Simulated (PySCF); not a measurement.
## Ions at one geometry of [ThSF]+

PySCF 2.14.0, RKS PBE0, Th Stuttgart RSC 1997 with ECP60, S def2-SVP, F def2-SVP; non-relativistic Hamiltonian with scalar-relativistic core potentials where named; density fitting; no spin-orbit coupling; singlets restricted, open shells unrestricted. The geometry is relaxed for charge +1, singlet, vacuum:

```xyz
3

Th   -0.1373    0.0000   -0.4032
S     1.7867    0.0000    0.9109
F    -1.7474    0.0000    0.8208
```

Energies count from the relaxed state; an electron taken off or put on is at rest in vacuum. Charges and spins are Mulliken's.

```
                     state  energy (eV)  spin squared  charge on Th1 (e)  spin on Th1 (e)  dipole about the centre of mass (D)
charge +1, singlet, vacuum         0.00          0.00               1.35             0.00                                 6.32
charge +2, doublet, vacuum        14.51          0.75               1.90             0.11                                 4.19
```

**Question.** What does the state charge 0, doublet, vacuum give?

**Answer.** energy (eV) -6.46, spin squared 0.75, charge on Th1 (e) 0.57, spin on Th1 (e) 1.07, dipole about the centre of mass (D) 5.54.

With an electron taken off (doublet) the charges change, summed by element, by Th +0.56 e, S +0.37 e, F +0.07 e. The vertical ionisation energy is 14.51 eV, against −ε(HOMO) = 12.23 eV of the relaxed state. The level lies 2.3 eV too high, as is usual for semilocal functionals and global hybrids, which keep a self-interaction error.

With an electron put on (doublet) the charges change, summed by element, by Th -0.77 e, S -0.19 e, F -0.04 e. The vertical electron affinity is 6.46 eV, against −ε(LUMO) = 8.00 eV of the relaxed state.

Open shells may have lower solutions than those found.

No other spin state of this charge was computed.

Timing: 4 timed runs behind this (inputs of 3 atoms) took 2.5 to 25 s of wall time each, on 2 threads of Intel Xeon 6975P-C (Granite Rapids). The hosts were shared with other jobs, which can slow a run.
